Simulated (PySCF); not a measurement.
H$_{4}$P$_{2}$, triplet, at a GFN2-xTB geometry (a higher spin typed on purpose: for a closed-shell molecule this is an excited state).

Input for PySCF:
```python
from pyscf import gto, scf, cc

mol = gto.M(
    atom='''
P    -1.22513273   -0.18858373    0.40247436
P     1.15923065    0.20673919   -0.32030056
H    -1.60413451    1.03387345   -0.14579888
H    -1.45834842   -0.84719140   -0.80534801
H     1.54695439   -0.87997430    0.45161677
H     2.50405968    0.42096026   -0.73307690
''',
    basis='6-31g**',
    spin=2,
    verbose=3,
)

mf = scf.UHF(mol)
mf.kernel()

mycc = cc.CCSD(mf)
mycc.kernel()
et = mycc.ccsd_t()
print('E(CCSD(T)) = %.10f' % (mycc.e_tot + et))
```

Q: What does this run give for the total energy, number of basis functions, SCF-reference <S^2>?

A: 
```json
{
  "total_energy": "-683.9512 Eh",
  "number_of_basis_functions": "56",
  "SCF-reference <S^2>": "2.044"
}
```

These values belong to the state on which the SCF converged, which isn't shown to be the lowest.
